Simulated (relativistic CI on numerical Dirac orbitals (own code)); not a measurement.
Sensitivity of the levels of Db83+ to α and to the nuclear radius

These numbers are calculated, not measured: Dirac-Coulomb-Breit CI, separate exchange-only KLI orbitals for each configuration, derivatives by finite differences, unscaled Slater integrals, QED left out (own radial code, finite nucleus).

Configuration list (outside the closed core [Ne] 3s2): 3p⁶3d⁴, 3p⁵3d⁵, 3p⁴3d⁶, 3p⁶3d³4p, 3p⁶3d²4s², 3p⁶3d²4s4p. Levels of other configurations are missing.

With x = (α/α₀)² − 1 an excitation energy changes as ω = ω₀ + qx; K = 2q/ω₀ is the relative enhancement. Terms are leading LS components, so labels can repeat. The field-shift factor is F = δν/δ⟨r²⟩ for the transition from the lowest level.

Lowest level 3p⁶3d⁴ ³P0.

```tsv
Level	ω₀ (cm⁻¹)	q (cm⁻¹)	K	F (GHz/fm²)
3p⁶3d⁴ ⁵D1	2901221	3.14e+06	2.16	506
3p⁶3d⁴ ¹G4	3026242	3.092e+06	2.04	509
3p⁶3d⁴ ¹D2	3104594	3.131e+06	2.02	513
3p⁶3d⁴ ³F3	3140478	3.127e+06	1.99	514
3p⁶3d⁴ ⁵D2	5897842	6.276e+06	2.13	1010
3p⁶3d⁴ ⁵D0	5916264	6.293e+06	2.13	1020
3p⁶3d⁴ ³H4	5930036	6.249e+06	2.11	1020
3p⁶3d⁴ ⁵D3	5970469	6.271e+06	2.1	1020
3p⁶3d⁴ ³H5	5981966	6.221e+06	2.08	1020
3p⁶3d⁴ ¹I6	6001266	6.19e+06	2.06	1020
3p⁶3d⁴ ³D1	6096737	6.285e+06	2.06	1020
3p⁶3d⁴ ³F3	6100235	6.25e+06	2.05	1020
3p⁶3d⁴ ³G4	6107075	6.233e+06	2.04	1020
```

At this charge energies of transitions that change n are usually good to better than 1 %, and those within a shell (Δn = 0) to a few per cent.
